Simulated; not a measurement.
`C[SiH](O)CF` and `C[SiH](N)O` differ in one atom or group.

PBE0-D4/def2-TZVP geometries, multiplicity 1. Each molecule was computed in one conformer, which needn't be the lowest.

| property | `C[SiH](O)CF` |
| --- | --- |
| LUMO energy (PBE/def2-TZVPP) / eV | -0.49 |
| HOMO energy (B3LYP/def2-TZVPP) / eV | -7.94 |
| HOMO energy (PBE0/def2-TZVPP) / eV | -8.14 |
| LUMO energy (PBE0/def2-TZVPP) / eV | 0.45 |
| HOMO–LUMO gap (PBE0/def2-TZVPP) / eV | 8.58 |
| LUMO energy (ωB97M-V/def2-TZVPP) / eV | 2.05 |

Give the same properties after the change, and the shifts. (Estimate.)

The program gave:
```tsv
property	`C[SiH](N)O`	shift
LUMO energy (PBE/def2-TZVPP) / eV	0.05	0.54
HOMO energy (B3LYP/def2-TZVPP) / eV	-7.21	0.73
HOMO energy (PBE0/def2-TZVPP) / eV	-7.44	0.70
LUMO energy (PBE0/def2-TZVPP) / eV	0.87	0.42
HOMO–LUMO gap (PBE0/def2-TZVPP) / eV	8.32	-0.26
LUMO energy (ωB97M-V/def2-TZVPP) / eV	2.26	0.21
```

With PBE0 the HOMO rises by 0.70 eV and the LUMO rises by 0.42 eV, so the gap narrows by about 0.28 eV. PBE moves the HOMO by 0.63 eV and ωB97M-V by 0.62 eV. The zero-point energy changes by -9.6 kJ/mol with -3 modes.

B3LYP here is the variant with VWN-RPA as its local correlation; programs differ in this.

Positive LUMOs are unbound, so they and the gaps depend on the basis.

Wall-clock times of runs on species here (11 to 12 atoms): PBE0-D4/def2-TZVPP single point (2 runs), 3.4 to 3.5 s each; PBE0-D4/def2-TZVP vibrational analysis (2 runs), 2.5 to 2.9 min each. They ran on 2 to 4 threads of Intel Xeon Platinum 8259CL (where recorded). Some hosts were shared, and the program was a development build.
